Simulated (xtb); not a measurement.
F₅V, triplet, geometry from GFN2-xTB (such geometries of metal compounds can be far from the true shape) (the triplet is an excited state: vanadium(V) is d⁰, and the ground state of VF₅ is a closed-shell singlet). In this run thermal smearing spreads the hole over several close-lying levels, so the results are not those of one pure triplet configuration.

Here is a job for xtb.
```
$ xtb mol.xyz --gfn 1 --uhf 2 --alpb methanol --json

# file mol.xyz
6

V     -0.06288497     0.02380204     0.08181286
F      1.20972327    -0.74300810     1.27915267
F     -1.33188431     0.78924621    -1.12022211
F      0.34042144     1.48956341     0.59064230
F      0.98234230    -0.37181783    -1.27801965
F     -1.03989665    -1.22481113     0.31936948
```

Task: What is the computed dipole moment (xtb with GFN1-xTB with ALPB(methanol))?

Result: 0.78 D

Task: Give the total energy at the level GFN1-xTB with ALPB(methanol).

Result: -26.966749 Ha

Task: What Mulliken charges in atom order does GFN1-xTB with ALPB(methanol) give?

Result: V1 0.86, F2 -0.15, F3 -0.15, F4 -0.20, F5 -0.18, F6 -0.20
